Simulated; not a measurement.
The numbers below are computed, except where a source is named.
Q: These are the eigenvalues of the occupied orbitals of an atom or ion with whole-number occupations (eV). Code: a radial shooting solver on a logarithmic mesh with Libxc functionals. Model: non-relativistic Kohn-Sham, PBE, spin-polarised, spherical densities, point nucleus.

orbital  eigenvalue
1s up     -105199.5
1s down   -105199.4
2s up     -18449.60
2s down   -18449.52
2p up     -17867.84
2p down   -17867.73
3s up     -4794.804
3s down   -4794.327
3p up     -4509.062
3p down   -4508.601
3d up     -3975.222
3d down   -3974.866
4s up     -1334.074
4s down   -1333.800
4p up     -1201.203
4p down   -1200.908
4d up     -953.2654
4d down   -952.9294
4f up     -609.2441
4f down   -608.7896
5s up     -405.6847
5s down   -403.9242
5p up     -353.0675
5p down   -351.2124
5d up     -260.1832
5d down   -258.0814
6s up     -162.9685
6s down   -159.3101
5f up     -150.2132
6p up     -144.2829

Which element is it, and in what charge state? The configuration may be excited. Open shells, if any, are filled with parallel spins first.

A: Z = 94, plutonium, charge +10: Pu10+ in [Hg] 5f2 6p2. The list shows which subshells hold electrons but not how many an open one holds; the 1s level, -3866 hartree, gives Z - s = 87.9 by -(Z - s)^2/2, which with screening narrows Z to a few neighbours, and the depths of the outer levels then fix element, charge and occupations together.

Run time: the run behind this took 0.26 s of wall time on one thread (processor not recorded).
